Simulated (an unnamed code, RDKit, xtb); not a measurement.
Species: SnO2 (charge 0, singlet). SMILES: [O]=[Sn]=[O]

Atoms: Sn1, O2, O3. Bonds: Sn1-O2, Sn1-O3.

Optimised bond lengths (Å) and angles (degrees) at several levels: UFF with RDKit; GFN1-xTB with xtb; HF/def2-TZVP with the unnamed code; SVWN5/def2-TZVP with the unnamed code; B3LYP-D3(BJ)/def2-TZVP with the unnamed code; wB97X-V/def2-TZVP with the unnamed code; MP2/def2-TZVP with the unnamed code.

```json
[
 {"coordinate": "Sn1-O2", "UFF": "1.771", "GFN1-xTB": "1.767", "HF/def2-TZVP": "1.777", "SVWN5/def2-TZVP": "1.800", "B3LYP-D3(BJ)/def2-TZVP": "1.814", "wB97X-V/def2-TZVP": "1.792", "MP2/def2-TZVP": "1.822"},
 {"coordinate": "O2-Sn1-O3", "UFF": "180.0", "GFN1-xTB": "180.0", "HF/def2-TZVP": "180.0", "SVWN5/def2-TZVP": "180.0", "B3LYP-D3(BJ)/def2-TZVP": "180.0", "wB97X-V/def2-TZVP": "180.0", "MP2/def2-TZVP": "180.0"}
]
```
